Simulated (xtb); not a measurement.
Relaxation of F3H5Si3 (intended: SMILES F[SiH](F)[Si@H](F)[SiH3]; torsions set: F1-Si2-Si4-Si6 = 120 deg, Si2-Si4-Si6-H9 = 120 deg). Method: GFN2-xTB in xtb 6.7.1.

```bash
xtb start.xyz --gfn 2 --chrg 0 --uhf 0 --ohess vtight --cycles 600 --iterations 500
```

```xyz
11

F      2.115397     2.196608     0.045096
Si     1.520234     0.785290    -0.659751
F      2.809167    -0.191533    -1.136820
Si     0.268890    -0.313691     0.826530
F      0.922994    -1.845162     1.090291
Si    -1.804484    -0.516821     0.024909
H      0.701517     1.127679    -1.832023
H      0.236757     0.434212     2.091962
H     -2.147006    -1.941793    -0.092885
H     -2.745755     0.144393     0.940712
H     -1.877737     0.120679    -1.298023
```

Output:

```
   -------------------------------------------------
          |                Calculation Setup                |
           -------------------------------------------------

          program call               : xtb start.xyz --gfn 2 --chrg 0 --uhf 0 --ohess vtight --cycles 600 --iterations 500
          coordinate file            : start.xyz


           -------------------------------------------------
          |                 G F N 2 - x T B                 |
           -------------------------------------------------

        Reference                      10.1021/acs.jctc.8b01176
      * Hamiltonian:
        H0-scaling (s, p, d)           1.850000    2.230000    2.230000
        zeta-weighting                 0.500000
      * Dispersion:
        s8                             2.700000
        a1                             0.520000
        a2                             5.000000
        s9                             5.000000
      * Repulsion:
        kExp                           1.500000    1.000000
        rExp                           1.000000
      * Coulomb:
        alpha                          2.000000
        third order                    shell-resolved
        anisotropic                    true
        a3                             3.000000
        a5                             4.000000
        cn-shift                       1.200000
        cn-exp                         4.000000
        max-rad                        5.000000


          ...................................................
          :                      SETUP                      :
          :.................................................:
          :  # basis functions                  47          :
          :  # atomic orbitals                  44          :
          :  # shells                           20          :
          :  # electrons                        38          :
          :  max. iterations                   500          :
          :  Hamiltonian                  GFN2-xTB          :
          :  restarted?                      false          :
          :  GBSA solvation                  false          :
          :  PC potential                    false          :
          :  electronic temp.          300.0000000     K    :
          :  accuracy                    1.0000000          :
          :  -> integral cutoff          0.2500000E+02      :
          :  -> integral neglect         0.1000000E-07      :
          :  -> SCF convergence          0.1000000E-05 Eh   :
          :  -> wf. convergence          0.1000000E-03 e    :
          :  Broyden damping             0.4000000          :
          :  net charge                          0          :
          :  unpaired electrons                  0          :
          ...................................................

 iter      E             dE          RMSdq      gap      omega  full diag
   1    -22.0760859 -0.220761E+02  0.634E+00    3.80       0.0  T
   2    -22.1717706 -0.956847E-01  0.393E+00    3.59       1.0  T
   3    -22.1767547 -0.498406E-02  0.218E+00    3.62       1.0  T
   4    -22.1771143 -0.359655E-03  0.113E+00    3.61       1.0  T
   5    -22.1784926 -0.137827E-02  0.555E-01    3.65       1.0  T
   6    -22.1787019 -0.209258E-03  0.148E-01    3.66       1.0  T
   7    -22.1787846 -0.826839E-04  0.987E-02    3.65       1.0  T
   8    -22.1787792  0.539059E-05  0.539E-02    3.65       1.0  T
   9    -22.1787915 -0.123079E-04  0.130E-02    3.65       2.3  T
  10    -22.1787916 -0.152609E-06  0.799E-03    3.65       3.8  T
  11    -22.1787917 -0.235789E-07  0.403E-03    3.65       7.5  T
  12    -22.1787917 -0.236088E-07  0.139E-03    3.65      21.8  T
  13    -22.1787917 -0.529962E-09  0.435E-04    3.65      69.4  T
  14    -22.1787917 -0.211749E-09  0.131E-04    3.65     230.2  T

   *** convergence criteria satisfied after 14 iterations ***

         #    Occupation            Energy/Eh            Energy/eV
      -------------------------------------------------------------
         1        2.0000           -0.8914067             -24.2564
       ...           ...                  ...                  ...
        13        2.0000           -0.5065504             -13.7839
        14        2.0000           -0.5042724             -13.7219
        15        2.0000           -0.4911193             -13.3640
        16        2.0000           -0.4492772             -12.2255
        17        2.0000           -0.4461810             -12.1412
        18        2.0000           -0.4156515             -11.3105
        19        2.0000           -0.3796443             -10.3306 (HOMO)
        20                         -0.2454172              -6.6781 (LUMO)
        21                         -0.2299089              -6.2561
        22                         -0.2153094              -5.8589
        23                         -0.2041875              -5.5562
        24                         -0.1952657              -5.3135
[...]
                xx          xy          yy          xz          yz          zz
Molecule has no symmetry elements
It seems to be the C1 point group
 q only:        2.699       6.254      -2.739      -2.957       0.373       0.041
  q+dip:        3.271       7.847      -2.669      -4.298      -0.297      -0.602
   full:        3.042       6.929      -2.748      -3.566      -0.365      -0.294

           -------------------------------------------------
          |                Geometry Summary                 |
           -------------------------------------------------

      molecular mass/u    :      146.2914094
   center of mass at/Å    :        0.0353923       0.5085289       0.2548930
  moments of inertia/u·Å² :        0.1950759E+03   0.4768549E+03   0.6109314E+03
rotational constants/cm⁻¹ :        0.8641577E-01   0.3535170E-01   0.2759333E-01

 * 10 selected distances

     #   Z          #   Z                                           value/Å
     1   9 F        2  14 Si                                      1.6086864
     2  14 Si       3   9 F                                       1.6045784
     2  14 Si       4  14 Si                                      2.2965205
     4  14 Si       5   9 F                                       1.6289686
     4  14 Si       6  14 Si                                      2.3226128 (max)
     2  14 Si       7   1 H                                       1.4503313 (min)
     4  14 Si       8   1 H                                       1.4707307
     6  14 Si       9   1 H                                       1.4644882
     6  14 Si      10   1 H                                       1.4668652
     6  14 Si      11   1 H                                       1.4659607

 * 3 distinct bonds (by element types)

   Z      Z             #   av. dist./Å        max./Å        min./Å
   1 H   14 Si          5     1.4636752     1.4707307     1.4503313
   9 F   14 Si          3     1.6140778     1.6289686     1.6045784
  14 Si  14 Si          2     2.3095667     2.3226128     2.2965205

           -------------------------------------------------
          |               Frequency Printout                |
           -------------------------------------------------
 projected vibrational frequencies (cm⁻¹)
eigval :       -0.00    -0.00    -0.00     0.00     0.00     0.00
eigval :      -12.07    12.94    70.83   123.21   154.67   165.22
eigval :      189.30   257.50   388.65   443.22   445.14   509.66
eigval :      585.59   637.77   656.72   688.63   761.84   784.88
eigval :      793.67   805.10   815.48   840.26  2179.78  2233.80
eigval :     2238.88  2254.77  2356.19
 reduced masses (amu)
   1: 22.90   2: 23.24   3: 22.32   4: 22.37   5: 23.04   6: 20.44   7:  2.18   8: 18.91
   9: 21.28  10: 20.57  11: 20.88  12: 21.93  13: 20.67  14: 21.53  15: 19.40  16:  9.23
  17:  5.39  18: 21.47  19:  4.50  20:  2.84  21:  4.32  22:  4.99  23: 19.34  24:  6.57
  25:  2.03  26:  3.55  27: 20.91  28: 22.78  29:  1.87  30:  1.84  31:  1.83  32:  1.90
  33:  1.88
 IR intensities (km·mol⁻¹)
   1:  0.12   2:  0.04   3:  0.12   4:  0.10   5:  0.03   6:  0.09   7:  0.12   8:  1.46
   9:  1.15  10:  9.97  11: 25.73  12:  7.38  13: 12.32  14: 20.59  15: 14.03  16: 18.84
  17: 43.88  18:  1.92  19:627.56  20: 97.38  21:161.03  22: 45.55  23:196.27  24:325.07
  25:140.66  26:134.81  27:245.71  28:238.42  29:189.38  30:301.97  31:288.64  32:295.93
  33:282.04
 Raman intensities (Ä⁴*amu⁻¹)
   1:  0.00   2:  0.00   3:  0.00   4:  0.00   5:  0.00   6:  0.00   7:  0.00   8:  0.00
   9:  0.00  10:  0.00  11:  0.00  12:  0.00  13:  0.00  14:  0.00  15:  0.00  16:  0.00
  17:  0.00  18:  0.00  19:  0.00  20:  0.00  21:  0.00  22:  0.00  23:  0.00  24:  0.00
  25:  0.00  26:  0.00  27:  0.00  28:  0.00  29:  0.00  30:  0.00  31:  0.00  32:  0.00
  33:  0.00
 output can be read by thermo (or use thermo option).
 writing <g98.out> molden fake output.
 recommended (thermochemical) frequency scaling factor: 1.0
           -------------------------------------------------
          |             Thermodynamic Functions             |
           -------------------------------------------------

c1  symmetry found (for desy threshold:  0.10E+00) used in thermo
 inverting freq            1   12.069139325586697

          ...................................................
          :                      SETUP                      :
          :.................................................:
          :  # frequencies                          27      :
          :  # imaginary freq.                       0      :
          :  linear?                             false      :
          :  only rotor calc.                    false      :
          :  symmetry                               c1      :
          :  rotational number                       1      :
          :  scaling factor                  1.0000000      :
          :  rotor cutoff                   50.0000000 cm⁻¹ :
          :  imag. cutoff                  -20.0000000 cm⁻¹ :
          :.................................................:

    mode    ω/cm⁻¹     T·S(HO)/kcal·mol⁻¹    T·S(FR)/kcal·mol⁻¹   T·S(vib)
   ------------------------------------------------------------------------
       1     12.07    -2.27709 (  0.34%)    -1.47665 ( 99.66%)    -1.47936
       2     12.94    -2.23567 (  0.45%)    -1.45600 ( 99.55%)    -1.45949
       3     70.83    -1.23138 ( 80.11%)    -0.95320 ( 19.89%)    -1.17605
       4    123.21    -0.90917 ( 97.36%)    -0.78928 (  2.64%)    -0.90600
       5    154.67    -0.77934 ( 98.92%)    -0.72193 (  1.08%)    -0.77872
       6    165.22    -0.74215 ( 99.17%)    -0.70240 (  0.83%)    -0.74182
       7    189.30    -0.66625 ( 99.52%)    -0.66209 (  0.48%)    -0.66623
       8    257.50    -0.50050 ( 99.86%)    -0.57097 (  0.14%)    -0.50060
   ------------------------------------------------------------------------

   temp. (K)  partition function   enthalpy   heat capacity  entropy
                                   cal/mol     cal/K/mol   cal/K/mol   J/K/mol
 298.15  VIB  0.416E+05             4848.540     26.221     31.918
         ROT  0.576E+06              888.752      2.981     29.339
         INT  0.239E+11             5737.293     29.202     61.258
         TR   0.171E+28             1481.254      4.968     40.833
         TOT                        7218.5466    34.1703   102.0911   427.1491

       T/K    H(0)-H(T)+PV         H(T)/Eh          T*S/Eh         G(T)/Eh
   ------------------------------------------------------------------------
    298.15    0.115035E-01    0.602695E-01    0.485068E-01    0.117627E-01
   ------------------------------------------------------------------------

         :::::::::::::::::::::::::::::::::::::::::::::::::::::
         ::                  THERMODYNAMIC                  ::
         :::::::::::::::::::::::::::::::::::::::::::::::::::::
         :: total free energy         -22.105955242318 Eh   ::
         ::.................................................::
         :: total energy              -22.117717942904 Eh   ::
         :: zero point energy           0.048765982560 Eh   ::
         :: G(RRHO) w/o ZPVE           -0.037003281974 Eh   ::
         :: G(RRHO) contrib.            0.011762700586 Eh   ::
         :::::::::::::::::::::::::::::::::::::::::::::::::::::
imag cut-off (cm-1) :    5.00
 found            1  significant imaginary frequency
 writing imag mode distorted coords to xtbhess.xyz
 for further optimization.

optimized geometry written to: xtbopt.xyz


           -------------------------------------------------
          | TOTAL ENERGY              -22.117717942904 Eh   |
          | TOTAL ENTHALPY            -22.057448474120 Eh   |
          | TOTAL FREE ENERGY         -22.105955242318 Eh   |
          | GRADIENT NORM               0.000439488623 Eh/α |
          | HOMO-LUMO GAP               3.686486160458 eV   |
           -------------------------------------------------
```

xtb reports convergence, with a final gradient norm of 0.00044 Eh/bohr. One small imaginary mode remains (12i cm⁻¹, inverted for the thermochemistry), so the end structure is not confirmed as a minimum.
